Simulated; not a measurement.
`C=C(F)BC` + `OCO` → `CBOCO` + `C=CF`  (ligand exchange at a B–C bond)

Program: an electronic-structure code. Geometries: PBE0-D4/def2-TZVP. ΔE: electronic, gas phase. CCSD(T)/CBS is the MP2 limit (def2-TZVPP, def2-QZVPP) plus CCSD(T) − MP2 in def2-TZVPP, frozen cores. This one scheme is used for every species. DFT in def2-TZVPP. One conformer a species, not always the lowest.

```
         level  ΔE (kJ/mol)
          PBE0       -112.5
MP2/def2-TZVPP       -117.9
```

**Question.** What does CCSD(T)/CBS give? (An estimate is asked.)

**Answer.** The calculation gave: -114.9 kJ/mol. The listed levels differ from it by 2.4, -3.0 kJ/mol.

Largest T1 diagnostic among the species: 0.012.

In def2-TZVPP, CCSD(T) changes the Hartree–Fock value by +5.8 kJ/mol (the triples alone add +1.0 kJ/mol) and MP2 changes it by +5.5 kJ/mol.

CCSD(T)/CBS has its own doubt, a few kJ/mol and more with outer-core shells, so smaller differences from it don't rank the levels.

Wall times of runs on species here: PBE0-D4/def2-TZVP vibrational analysis (3 runs), 30 s to 2.1 min each. They ran on 2 to 4 threads of Arm Neoverse V1 or Intel Xeon 6975P-C (where recorded). Some shared hosts; development build.
